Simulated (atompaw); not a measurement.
## fluorine (F): PAW (atompaw) pseudisation with PBE, scalar-relativistic reference atom.

F, PAW, made with atompaw 4.2.0.5 (PBE, scalar-relativistic). Core [He], reference 2s2 2p3 (charge +2). Waves: 2s (bound): rc 1.55 bohr; 2s channel at -4.2 Ry: rc 1.55 bohr; 2p (bound): rc 1.55 bohr; 2p channel at -3.15 Ry: rc 1.55 bohr; 3d channel at 0.1 Ry: rc 1.55 bohr. Local part: vpsmatchnc scheme with l = 3 at 0 Ry, radius 1.20 bohr. Core correction: smooth core density matched at 1.35 bohr. Augmentation charge: sinc compensation charge, radius 1.40 bohr; PAW radius 1.55 bohr; waves and projectors: custom polynom2 7 10 vanderbiltortho.

All-electron outer shells of the reference configuration (PBE, scalar-relativistic, ld1.x):

```
shell  level (eV)  outermost node (bohr)  outermost maximum (bohr)
   2s      -67.99                   0.24                      0.73
   2p      -49.00                      –                      0.66
```

Does the generator finish with these settings?

Yes, a potential is produced.

Estimate the cutoffs (Ry, on a coarse ladder) from which the occupation-weighted sum of valence levels, in a spherical-Bessel basis at the reference potential, stays within 10 and 1 mRy of its value at 400 Ry.

25 Ry and 70 Ry.

Does the potential have ghost states?

No extra level below or beside the all-electron valence levels (s, p, d, f tested).

Is the overlap operator S = 1 + Σ q|β⟩⟨β| positive definite (Bessel basis up to 400 Ry)?

Yes: its lowest eigenvalue is 0.91 (p channel).

Time and hardware: the atompaw run behind this took 0.49 s of wall time on one thread (processor not recorded).
